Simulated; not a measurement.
`CO[CH](C)[AlH2]` + H₂ → `C[CH2][AlH2]` + CH₃OH  (hydrogenolysis of a C–O bond)

Calculated with an electronic-structure code (gas phase, PBE0-D4/def2-TZVP geometries, no zero-point term in ΔE). CCSD(T)/CBS adds triple-zeta CCSD(T) − MP2 to the extrapolated MP2 energy (def2 sets, frozen cores). This one scheme is used for every species. Functionals use def2-TZVPP. One conformer a species, not always the lowest.

`CO[CH](C)[AlH2]`:

Z-matrix (Å, degrees):
```
C
O 1 1.393
H 1 1.105 2 111.7
H 1 1.100 2 111.8 3 -121.1
H 1 1.091 2 108.2 3 118.9
C 2 1.424 1 112.2 3 59.3
Al 6 1.996 2 112.7 1 -67.9
C 6 1.521 2 107.3 1 172.2
H 6 1.104 2 108.8 1 55.8
H 7 1.592 6 119.2 2 168.6
H 7 1.590 6 120.5 2 -16.8
H 8 1.094 6 110.8 2 -176.6
H 8 1.094 6 111.7 2 62.6
H 8 1.094 6 110.7 2 -56.8
```

H₂:

```xyz
2

H    -0.122    0.280    0.215
H     0.122   -0.280   -0.215
```

`C[CH2][AlH2]`:

```xyz
10

C    -1.299    0.209    0.215
C     0.178    0.595    0.155
Al    1.436   -0.797   -0.407
H    -1.932    1.041    0.538
H    -1.472   -0.617    0.911
H    -1.670   -0.121   -0.759
H     0.517    0.963    1.134
H     0.323    1.454   -0.514
H     2.990   -0.466   -0.505
H     0.929   -2.262   -0.768
```

CH₃OH:

Cartesian coordinates in Å:
```
C -0.102 0.287 -0.185
O -0.259 -0.895 0.565
H -1.102 0.644 -0.433
H 0.442 0.118 -1.122
H 0.410 1.076 0.381
H 0.610 -1.229 0.794
```

Problem. Is it downhill or uphill in electronic energy at CCSD(T)/CBS, and by how much? (Best estimate.)

Solution. The program gave: Downhill: ΔE = -1.08 eV.

Problem. What do these levels give: LDA (SPW92), revPBE-D4, revPBE, r2SCAN, CCSD(T)/def2-SVP, SCS-MP2/def2-TZVPP? (An estimate is asked.)

Solution. Computed: LDA (SPW92) -0.89, revPBE-D4 -0.92, revPBE -1.13, r2SCAN -1.03, CCSD(T)/def2-SVP -1.00, SCS-MP2/def2-TZVPP -1.09 eV.

Problem. What do rigid-rotor, harmonic-oscillator terms from PBE0-D4/def2-TZVP frequencies (298.15 K, 1 bar) make of the CCSD(T)/CBS value? (Best estimate.)

Solution. The program gave: ΔZPE = +0.23 eV, ΔH = -0.89 eV, ΔS = 54 J/(mol·K), ΔG = -1.05 eV.

Largest T1 diagnostic among the species: 0.011.

From r2SCAN to r2SCAN0 (25 % exact exchange), in def2-TZVPP and without D4, ΔE moves by −0.08 eV. In def2-TZVPP, CCSD(T) changes the Hartree–Fock value by +0.25 eV (the triples alone add +0.07 eV) and MP2 changes it by +0.25 eV. Leaving LDA and LC-ωPBE aside and taking each functional with its dispersion term where it has one, the values, not all of them listed here, spread over 0.21 eV, from PBE-QIDH to revPBE-D4. LDA lies +0.16 eV from PBE without D4.

Wall-clock times of runs on species here (2 to 14 atoms): CCSD(T)/def2-SVP single point (4 runs), 0.1 to 3.8 s each on 2 to 4 threads; revPBE-D4/def2-TZVPP single point (4 runs), 0.1 to 1.3 s each on 2 to 4 threads; PBE-D4/def2-TZVPP single point (4 runs), 0.1 to 1.7 s each on 2 to 4 threads; LC-wPBE/def2-TZVPP single point, 1.9 s on 4 threads; PBE0-D4/def2-TZVP relaxation (4 runs), 0.15 to 44 s each on 2 to 4 threads; PBE0-D4/def2-TZVP vibrational analysis (4 runs), 0.15 s to 2 min each on 2 to 4 threads. The processor was Intel Xeon Platinum 8581C (where recorded). Some hosts were shared, so the times are rough. The program was a development build.
